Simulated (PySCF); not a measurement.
Members of one series of related molecules.

All values: PBE0/pcSseg-1 (PySCF) at GFN2-xTB geometries, gas phase, one conformer each.

Question: Rank by HOMO–LUMO gap, lowest first.
A. `C=CP(CP)C(=C)C`
B. `C(=C)(C)P(CCC#N)CP`
C. `C(P(CP)C(=C)C)P`

Answer: C (6.10 eV), A (6.25 eV), B (6.57 eV).

Question: Rank by LUMO energy, lowest first.
A. `C=C(C)P(CP)CCC#N`
B. `C=C(C)P(CC)CP`
C. `C=CP(CP)C(=C)C`

Answer: A (-0.56 eV), C (-0.34 eV), B (-0.19 eV).

All values together:

```tsv
SMILES	change	formula	μ (D)	HOMO (eV)	LUMO (eV)	lowest IAO charge (e)	highest IAO charge (e)	lowest Hirshfeld charge (e)	highest Hirshfeld charge (e)
C=C(C)P(CC)CP	parent	C6H14P2	1.48	-6.67	-0.19	-0.619 (C)	+0.479 (P)	-0.161 (C)	+0.149 (P)
C=C(C)P(CP)CCC#N	C2H5 replaced by C2H4CN	C7H13NP2	5.09	-7.14	-0.56	-0.615 (C)	+0.483 (P)	-0.237 (N)	+0.157 (P)
C=C(C)P(CP)CP	C2H5 replaced by CH2PH2	C5H13P3	1.68	-6.24	-0.15	-0.622 (C)	+0.507 (P)	-0.162 (C)	+0.139 (P)
C=CP(CP)C(=C)C	C2H5 replaced by vinyl	C6H12P2	1.59	-6.59	-0.34	-0.622 (C)	+0.512 (P)	-0.159 (C)	+0.155 (P)
```

Conformers: `[CH2:1]=[C:2]([CH3:3])[P:4]([CH2:5][CH3:6])[CH2:7][PH2:8]` with C1–C2–P4–C5 123°, C2–P4–C5–C6 -69°, C2–P4–C7–P8 58°, P4–C7–P8–H 64° and 157°; `[CH2:1]=[C:2]([CH3:3])[P:4]([CH2:5][PH2:6])[CH2:7][CH2:8][C:9]#[N:10]` with C1–C2–P4–C5 -151°, C2–P4–C5–P6 -179°, P4–C5–P6–H -71° and -164°, C2–P4–C7–C8 -73°, P4–C7–C8–C9 -179°; `[CH2:1]=[C:2]([CH3:3])[P:4]([CH2:5][PH2:6])[CH2:7][PH2:8]` with C1–C2–P4–C5 134°, C2–P4–C5–P6 -179°, P4–C5–P6–H 156° and -111°, C2–P4–C7–P8 148°, P4–C7–P8–H 173° and 80°; `[CH2:1]=[CH:2][P:3]([CH2:4][PH2:5])[C:6](=[CH2:7])[CH3:8]` with C1–C2–P3–C4 -141°, C2–P3–C4–P5 173°, P3–C4–P5–H 47° and -45°, C2–P3–C6–C7 122°.

Question: Give the shifts from the parent, `C=C(C)P(CC)CP`.

Answer: 
```json
{"SMILES": "C=C(C)P(CP)CCC#N", "change in μ (D)": "+3.61", "change in HOMO (eV)": "-0.47", "change in LUMO (eV)": "-0.37"}
{"SMILES": "C=C(C)P(CP)CP", "change in μ (D)": "+0.20", "change in HOMO (eV)": "+0.43", "change in LUMO (eV)": "+0.04"}
{"SMILES": "C=CP(CP)C(=C)C", "change in μ (D)": "+0.11", "change in HOMO (eV)": "+0.08", "change in LUMO (eV)": "-0.15"}
```

Timing: 4 timed runs behind this (PBE0/pcSseg-1 NMR shielding; inputs of 20 to 23 atoms) needed 93 s to 2.7 min of wall time each, on one thread of Arm Neoverse N1 (where recorded). Some hosts were shared, so the times are rough.
